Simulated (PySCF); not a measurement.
C5H6, SMILES C1=CCC=C1. Atoms are numbered in the order given.

```xyz
11

C     -0.9905    -0.7318     0.0000
C      0.2850    -1.1756     0.0000
C      1.2093     0.0000     0.0000
C      0.2849     1.1756     0.0000
C     -0.9905     0.7318     0.0000
H     -1.8881    -1.3529     0.0000
H      0.6143    -2.2154     0.0000
H      1.8793     0.0000    -0.8806
H      1.8793     0.0000     0.8806
H      0.6143     2.2154     0.0000
H     -1.8881     1.3529     0.0000
```
Charge 0, spin multiplicity 1.

Geometry optimised at PBE0-D3(BJ)/def2-SVP. Other conformers were not sampled.

These are PBE0/def2-TZVP in PySCF values and carry that method's errors.

Atomic charges (e):

```csv
atom,meta-Löwdin,IAO
C1,-0.14,-0.17
C2,-0.14,(withheld)
C3,-0.22,-0.28
C4,-0.14,(withheld)
C5,-0.14,-0.17
H6,0.12,(withheld)
H7,0.12,(withheld)
H8,0.14,0.17
H9,0.14,0.17
H10,0.12,(withheld)
H11,0.12,(withheld)
```

Q: Complete the blanks. (An estimate is asked for; the answer gives what the named calculation found.)

A: 
- C2, IAO: -0.17
- C4, IAO: -0.17
- H6, IAO: 0.15
- H7, IAO: 0.15
- H10, IAO: 0.15
- H11, IAO: 0.15

Q: Give the Mayer and Wiberg (Löwdin basis) orders of the bonds. (An estimate is asked for; the answer gives what the named calculation found.)

A: 
```tsv
bond	Mayer	Wiberg
C1–C2	1.83	1.91
C2–C3	1.06	1.22
C3–C4	1.06	1.22
C1–C5	1.09	1.28
C4–C5	1.83	1.91
C1–H6	0.96	0.85
C2–H7	0.96	0.85
C3–H8	0.91	0.82
C3–H9	0.91	0.82
C4–H10	0.96	0.85
C5–H11	0.96	0.85
```
